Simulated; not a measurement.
Rh V, 41 electrons, occupied as [Ar] 3d10 4s1.75 4p6 4d5 4f0.25 (fractional occupations, a model configuration). Calculated with a radial shooting solver on a logarithmic mesh with Libxc functionals: scalar-relativistic Kohn-Sham, SOGGA, spin-unpolarised, spherical densities, finite nucleus; Fermi nuclear charge, rms radius 4.4945 fm.

Radial electron density D(r) = 4 pi r^2 rho(r):

| r (bohr) | D(r) (e/bohr) |
|---|---|
| 0.001487 | 2.150 |
| 0.001717 | 2.765 |
| 0.001983 | 3.543 |
| 0.00229 | 4.524 |
| 0.002645 | 5.751 |
| 0.003055 | 7.275 |
| 0.003528 | 9.151 |
| 0.004074 | 11.43 |
| 0.004705 | 14.18 |
| 0.005434 | 17.43 |
| 0.006275 | 21.21 |
| 0.007247 | 25.51 |
| 0.00837 | 30.28 |
| 0.009666 | 35.40 |
| 0.01116 | 40.65 |
| 0.01289 | 45.77 |
| 0.01489 | 50.39 |
| 0.0172 | 54.09 |
| 0.01986 | 56.50 |
| 0.02293 | 57.34 |
| 0.02649 | 56.56 |
| 0.03059 | 54.49 |
| 0.03533 | 51.83 |
| 0.0408 | 49.63 |
| 0.04712 | 49.05 |
| 0.05441 | 51.00 |
| 0.06284 | 55.61 |
| 0.07258 | 61.99 |
| 0.08382 | 68.15 |
| 0.0968 | 71.67 |
| 0.1127 | 70.48 |
| 0.1301 | 64.61 |
| 0.1503 | 56.33 |
| 0.1736 | 49.29 |
| 0.2005 | 46.71 |
| 0.2315 | 49.22 |
| 0.2674 | 54.08 |
| 0.3088 | 56.59 |
| 0.3566 | 53.12 |
| 0.4118 | 43.54 |
| 0.4756 | 31.29 |
| 0.5493 | 20.98 |
| 0.6344 | 15.43 |
| 0.7326 | 14.27 |
| 0.8461 | 14.89 |
| 0.9771 | 14.71 |
| 1.128 | 12.70 |
| 1.303 | 9.430 |
| 1.505 | 6.048 |
| 1.738 | 3.384 |
| 2.007 | 1.675 |
| 2.318 | 0.7512 |
| 2.677 | 0.3211 |
| 3.092 | 0.1437 |
| 3.571 | 0.07328 |
| 4.124 | 0.04050 |
| 4.763 | 0.02099 |
| 5.501 | 0.009043 |
| 6.353 | 0.003008 |
| 7.337 | 0.0007329 |
| 8.473 | 0.0001245 |

D(r) has 4 maxima, at r = 0.0229, 0.101, 0.309, 0.895 bohr, and minima at 0.0456, 0.200, 0.721 bohr, inside which lie 2.02, 11.16, 29.18 electrons.

Run time: the calculation behind this took 0.12 s of wall time on one thread (processor not recorded).
